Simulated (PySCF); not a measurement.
# Static response to an electric field

C6H9ClO2.
Numbering: `[CH2:1]=[C:2]([CH2:3][Cl:4])[O:5][C:6](=[O:7])[CH2:8][CH3:9]` (hydrogens: H10, H11 on C1; H12, H13 on C3; H14, H15 on C8; H16, H17, H18 on C9)

Cartesian coordinates in Å at the PBE0-D3(BJ)/def2-SVP level; atoms count from 1:
```
atom  x, y, z in Å
C1    -2.231    0.883   -0.750
C2    -1.746   -0.134   -0.031
C3    -2.602   -1.120    0.687
Cl4   -2.347   -1.043    2.461
O5    -0.427   -0.464    0.155
C6     0.626    0.343   -0.124
O7     0.542    1.419   -0.643
C8     1.901   -0.327    0.311
C9     3.125    0.539    0.102
H10   -1.590    1.585   -1.276
H11   -3.314    1.008   -0.793
H12   -2.353   -2.146    0.380
H13   -3.663   -0.926    0.490
H14    1.970   -1.279   -0.243
H15    1.770   -0.621    1.366
H16    4.036    0.006    0.411
H17    3.232    0.825   -0.954
H18    3.056    1.469    0.685
```

Level: wB97X-D/def2-SVPD (PySCF), static field, nuclei fixed, core orbitals frozen in the response. The polarisability tensor in these axes (au):

```
x   105.60   1.11   1.13
y     1.11  87.12 -14.18
z     1.13 -14.18  89.81
```

What are the eigenvalues, a third of the trace, and Δα (Δα² = ½Σ(αi − αj)² over the three pairs)?

Principal values 74.14, 102.71 and 105.68 au; mean 94.18 au = 13.96 Å³ = 15.53 × 10⁻⁴⁰ C²·m²/J; Δα = 30.16 au (32 % of the mean).

What is the dipole moment, and where does it point?

(0.18, -1.62, -1.02) D, 1.92 D in size, pointing from the negative to the positive side. Measured along this direction, the outermost atoms are H18 at the negative end and H14 and H12 at the positive end.

Molar refractivity from α?

Lorentz–Lorenz: R = (4π/3)N_A α = 2.5225 cm³/(mol·Å³) × 13.96 Å³ = 35.2 cm³/mol, in the limit of long wavelengths.

Find the Langevin capture rate constant for H3O+ (19.018 u) meeting this molecule (148.029 u), k = 2.342 × 10⁻⁹ cm³/s × √(α in Å³ / reduced mass in u).

The reduced mass is 16.85 u, so k = 2.13 × 10⁻⁹ cm³/s. The formula leaves out the permanent dipole, which adds to the capture rate.

Along which axes do the principal values lie, and how far do the nuclei extend along each?

Largest value along (1.00, 0.02, 0.05), where the nuclei span 7.70 Å; middle along (-0.03, -0.67, 0.74), 4.55 Å; least along (-0.05, 0.74, 0.67), 2.60 Å. The response follows the extents in order.

Give the eigenvalues of the traceless quadrupole moment Θ = ½Σq(3rr − r²1), origin at the centre of nuclear charge.

-13.44, -0.83, 14.28 D·Å. The values depend on the origin, since the dipole doesn't vanish. The electronic extent ⟨r²⟩ about the same centre is 1873 bohr², a root-mean-square distance of 2.59 Å for the 78 electrons.

What would n − 1 = 2πNα be for an ideal gas of these molecules at 400 K and 1 atm, electronic part alone?

N = p/kT = 1.8347 × 10¹⁹ cm⁻³, so n − 1 = 2π × N × 13.96 × 10⁻²⁴ cm³ = 1609 × 10⁻⁶ at long wavelengths.

One conformer (not necessarily the lowest) at the PBE0-D3(BJ)/def2-SVP geometry, without solvent, vibrations or thermal averaging.

The TDDFT wB97X-D/def2-SVPD run behind this (18 atoms in its input) took 2.7 min of wall time on one thread of Arm Neoverse N1, with a peak memory of 1.2 GiB. The host was shared with other jobs, which can slow a run.
